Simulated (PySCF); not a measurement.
The complex [Ti(CN)5]3- (charge -3) contains Ti(II), shell d2. The structure is a PBE0-D3(BJ)/def2-SVP, IEF-PCM water geometry optimised for multiplicity 3; coordination trigonal bipyramidal, point group Cs, metal–donor distances 2.22 Å.

Method (PySCF 2.14, density fitting): CASSCF(2,5) with orbitals averaged over all microstates of the shell, strongly contracted NEVPT2 on the averaged canonical orbitals; basis x2c-TZVPall on the metal, x2c-SVPall elsewhere; spin-free X2C; IEF-PCM water; spin-orbit coupling by state interaction with the mean-field operator over all roots.

CASSCF energies above the lowest CASSCF root:

```json
{"state": "3A''", "CASSCF / cm⁻¹": "0"}
{"state": "3A'", "CASSCF / cm⁻¹": "3060"}
{"state": "3A''", "CASSCF / cm⁻¹": "3361"}
{"state": "3A'", "CASSCF / cm⁻¹": "5475"}
{"state": "3A''", "CASSCF / cm⁻¹": "5542"}
{"state": "1A'", "CASSCF / cm⁻¹": "9668"}
{"state": "1A''", "CASSCF / cm⁻¹": "9680"}
{"state": "1A'", "CASSCF / cm⁻¹": "11658"}
{"state": "1A''", "CASSCF / cm⁻¹": "11703"}
{"state": "1A'", "CASSCF / cm⁻¹": "12878"}
{"state": "3A''", "CASSCF / cm⁻¹": "14046"}
{"state": "1A''", "CASSCF / cm⁻¹": "14644"}
{"state": "1A'", "CASSCF / cm⁻¹": "15559"}
{"state": "1A'", "CASSCF / cm⁻¹": "18899"}
{"state": "1A''", "CASSCF / cm⁻¹": "18949"}
{"state": "3A'", "CASSCF / cm⁻¹": "23352"}
{"state": "3A''", "CASSCF / cm⁻¹": "23464"}
{"state": "3A''", "CASSCF / cm⁻¹": "27546"}
{"state": "3A'", "CASSCF / cm⁻¹": "27626"}
{"state": "1A'", "CASSCF / cm⁻¹": "28577"}
{"state": "1A''", "CASSCF / cm⁻¹": "32888"}
{"state": "1A'", "CASSCF / cm⁻¹": "32911"}
```

Q: How does dynamic correlation (SC-NEVPT2) move these states?

A: 
| state | NEVPT2 / cm⁻¹ | shift / cm⁻¹ |
| --- | --- | --- |
| 3A'' | 0 | 0 |
| 3A' | 2910 | -150 |
| 3A'' | 3043 | -318 |
| 3A' | 5076 | -399 |
| 3A'' | 5129 | -413 |
| 1A' | 7763 | -1905 |
| 1A'' | 7772 | -1908 |
| 1A' | 9611 | -2047 |
| 1A'' | 9647 | -2056 |
| 1A' | 10454 | -2424 |
| 3A'' | 11586 | -2460 |
| 1A'' | 12402 | -2242 |
| 1A' | 13206 | -2353 |
| 1A' | 16205 | -2694 |
| 1A'' | 16240 | -2709 |
| 3A' | 26814 | +3462 |
| 3A'' | 26911 | +3447 |
| 3A'' | 28735 | +1190 |
| 3A' | 28787 | +1161 |
| 1A' | 23328 | -5250 |
| 1A'' | 33936 | +1048 |
| 1A' | 33948 | +1037 |

An active orbital has only 0.74 squared overlap with the free ion's shell, so the metal shell alone is a small active space here.

The PySCF run behind this (11 atoms in its input) took 18 s on one thread of Arm Neoverse V1, with a peak memory of 0.71 GiB. The host was shared with other jobs.
